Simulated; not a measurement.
Question: The mean radii <r> (bohr) of the occupied orbitals of an atom or ion are listed with their occupations. Calculated with a radial shooting solver on a logarithmic mesh with Libxc functionals: scalar-relativistic Kohn-Sham, BLYP, spin-unpolarised, spherical densities, finite nucleus; Fermi nuclear charge, rms radius of each element as measured or else 0.836 A^(1/3) + 0.57 fm.

| orbital | occ. | <r> |
|---|---|---|
| 1s | 2 | 0.01554 |
| 2s | 2 | 0.06539 |
| 2p | 6 | 0.05967 |
| 3s | 2 | 0.1687 |
| 3p | 6 | 0.1711 |
| 3d | 10 | 0.1551 |
| 4s | 2 | 0.3702 |
| 4p | 6 | 0.3954 |
| 4d | 10 | 0.4143 |
| 4f | 14 | 0.4290 |
| 5s | 2 | 0.8092 |
| 5p | 6 | 0.9205 |
| 5d | 10 | 1.173 |
| 6s | 2 | 2.020 |
| 6p | 3 | 2.670 |
| 6d | 1 | 7.883 |

Name the element and its charge.

Answer: Z = 84, polonium, charge 0: Po in [Hg] 6p3 6d1. The 1s radius gives Z: for a bare nucleus <r> = (2 gamma + 1)/(2Z) with gamma = sqrt(1 - (Z/c)^2), 0.01536 bohr for Z = 84, and screening makes it slightly larger (0.01554 here). The occupations add up to 84, and the charge is Z minus that.

Time and hardware: the run behind this took 0.13 s of wall time on one thread (processor not recorded).
